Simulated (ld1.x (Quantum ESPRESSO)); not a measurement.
# PBE ultrasoft dataset for mendelevium, scalar-relativistic all-electron reference.

| Item | Value |
| --- | --- |
| Element | mendelevium |
| Generator | ld1.x (Quantum ESPRESSO) 7.5 |
| Type | ultrasoft |
| Functional | PBE |
| Relativity | scalar-relativistic |
| Frozen core | [Xe] 4f14 |
| Valence charge | 33 |
| Reference configuration | 5d10 5f13 6s2 6p6 6d0 7s2 7p0 |
| Partial waves | 6s (bound): rcut 1.75, rcutus 2.30 bohr; 7s (bound): rcut 1.75, rcutus 2.30 bohr; 6p (bound): rcut 2.10, rcutus 2.75 bohr; 7p (bound, empty): rcut 2.10, rcutus 2.75 bohr; 5d (bound): rcut 0.95, rcutus 1.00 bohr; 6d (bound, empty): rcut 0.95, rcutus 1.00 bohr; 5f (bound): rcut 1.30, rcutus 1.45 bohr; 5f channel at 0.55 Ry: rcut 1.30, rcutus 1.45 bohr |
| Local potential | all-electron potential smoothed inside 2.05 bohr (lloc = -1) |
| Core correction | a·sin(br)/r model core inside 0.50 bohr |
| Augmentation charge | PSQ, radius 0.80 bohr |

What the tests gave:

| Quantity | Value |
| --- | --- |
| Configuration tests | test run stopped at test 3 of 7 (negative rho) |
| Lowest eigenvalue of the overlap operator | -0.29 (p channel); it is negative, so in a basis up to 400 Ry S is not positive definite and the file is unfit for use |
| Density cutoff estimated by the generator | 809 Ry |

The ghost test of this file was not conclusive. Its overlap operator is not positive definite in a basis up to 400 Ry (lowest eigenvalue p -0.29), so the file is unfit for use: the generalised eigenproblem breaks down once the basis is large enough, and its test numbers describe a broken file.

Generation and tests took about 2.7 s on one core of a shared server CPU.
